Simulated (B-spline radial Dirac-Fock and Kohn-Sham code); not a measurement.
Method: Dirac-Fock (average of configuration) total-energy differences with a finite nucleus, the Breit interaction including its frequency dependence, and self-energy and vacuum-polarisation corrections. Computed with a radial finite-basis atomic code. Free neutral atoms.

Question: Order these X-ray lines by photon energy, lowest first.
A. Os Kα2
B. Fr Kβ2''
C. Tl Kβ1
D. Tm Kβ3
E. Am Kβ2''
F. Bi Kβ2'

Answer: D (57294.9 eV), A (61481.1 eV), C (82563.6 eV), F (89837.5 eV), B (100114.9 eV), E (123520.4 eV).
